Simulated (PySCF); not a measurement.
One of the candidates below gave these computed data.

All candidates are C7H9N.

| technique | computed result |
| --- | --- |
| Polarisability | 85.4 au [wB97X-D/def2-SVPD] |
| UV, first state | lowest singlet excitation: 5.93 eV (209 nm, f = 0.342) [TDDFT wB97X-D/def2-SVPD] |
| Triplet | lowest triplet excitation (Tamm–Dancoff): 3.66 eV [TDA wB97X-D/def2-SVPD] |
| Rotational structure | rotational constants A, B, C: 2.322, 2.185, 1.158 GHz [GFN2-xTB] |
| Dipole | 4.75 D [wB97X-D/def2-SVPD] |

The electronic properties come from PySCF, for the isolated species, density fitting. Levels stand in brackets. Geometry: GFN2-xTB, one conformer, isolated molecule.

Task: Which candidate is it?
A. `CCC1=C(C#N)CC1`
B. `CCc1ccncc1`
C. `NCc1ccccc1`

Result: A. It is `CCC1=C(C#N)CC1`. Numbering: `[CH3:1][CH2:2][C:3]1=[C:4]([C:5]#[N:6])[CH2:7][CH2:8]1`. Its formula, C7H9N, gives 4 degrees of unsaturation: 1 ring and 3 π bonds in the structure found. The optimised geometry has point group Cs and is an asymmetric top.

The others, at the same levels:
- `NCc1ccccc1` fails: its computed lowest singlet excitation is 5.46 eV (227 nm, f = 0.002) (against 5.93 eV), lowest triplet excitation (Tamm–Dancoff) is 4.24 eV (against 3.66 eV) and static isotropic polarisability is 88.0 au (against 85.4 au).
- `CCc1ccncc1` fails: its computed lowest singlet excitation is 5.15 eV (241 nm, f = 0.005) (against 5.93 eV), lowest triplet excitation (Tamm–Dancoff) is 4.43 eV (against 3.66 eV) and rotational constant A is 4.776 GHz (against 2.322 GHz).

Each candidate is one conformer, not necessarily the lowest. The conformers computed, where there is a choice (atom-mapped SMILES and torsion angles):
- `[CH3:1][CH2:2][C:3]1=[C:4]([C:5]#[N:6])[CH2:7][CH2:8]1`: C1–C2–C3–C4 -1°
- `[NH2:1][CH2:2][c:3]1[cH:4][cH:5][cH:6][cH:7][cH:8]1`: N1–C2–C3–C4 -88°, H–N1–C2–C3 59°, H–N1–C2–C3 -59°
- `[CH3:1][CH2:2][c:3]1[cH:4][cH:5][n:6][cH:7][cH:8]1`: C1–C2–C3–C4 89°

Cost: 3 timed runs behind this (TDDFT wB97X-D/def2-SVPD; inputs of 17 atoms) took 35 to 62 s of wall time each, on one thread (processor not recorded).
